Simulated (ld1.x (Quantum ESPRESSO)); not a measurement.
# Configuration tests for ytterbium (Yb) (PAW)

```
Element                 : ytterbium
Generator               : ld1.x (Quantum ESPRESSO) 7.5
Type                    : PAW
Functional              : LDA (PZ)
Relativity              : fully relativistic
Frozen core             : [Kr] 4d10 4f14
Valence charge          : 10
Reference configuration : 5s2 5p6 5d0 6s2 6p0
Partial waves           : 5s (bound): rcut 1.60, rcutus 1.95 bohr; 6s (bound): rcut 1.60, rcutus 1.95 bohr; 5p (bound): rcut 1.95, rcutus 2.25 bohr; 6p (bound, empty): rcut 1.95, rcutus 2.25 bohr; 5d (bound, empty): rcut 2.80, rcutus 3.75 bohr; 5d channel at 0.3 Ry: rcut 2.80, rcutus 3.75 bohr; 5f channel at 0.05 Ry: rcut 2.30, rcutus 3.00 bohr; 5f channel at 0.6 Ry: rcut 2.30, rcutus 3.00 bohr
Local potential         : all-electron potential smoothed inside 2.90 bohr (lloc = -2)
Core correction         : Bessel-smoothed model core inside 1.85 bohr
Augmentation charge     : BESSEL, radius 1.65 bohr
```

Open shells are filled in proportion to 2j + 1 (rel_dist='average').

Energies are relative to the spin-unpolarised reference configuration 5s2 5p6 5d0 6s2 6p0; without spin polarisation the order of configurations can differ from experiment. Not all tests gave a result: test run stopped at test 5 of 7 (negative rho).

```csv
valence configuration,charge,ΔE all-electron (eV),error AE − PS (meV)
5s2 5p6 5d0 6s1 6p0,+1,6.765,-25
5s2 5p6 5d0 6s0 6p0,+2,19.231,-155
5s2 5p6 5d0 6s1.5 6p0,+0.5,2.697,-5.0
5s2 5p6 5d1 6s1 6p0,0,3.271,-2.5
```

Levels in the configuration 5s2 5p6 5d1 6s1 6p0:

```csv
level,all-electron (eV),pseudo (eV)
5s j=1/2,-54.595,-54.519
5p j=1/2,-31.625,-31.559
5p j=3/2,-25.507,-25.448
5d j=3/2,-0.931,-0.923
5d j=5/2,-0.764,-0.758
6s j=1/2,-4.119,-4.115
```

The ghost test of this file was not conclusive.

The calculation behind this took 3.5 s of wall time on one thread (processor not recorded).
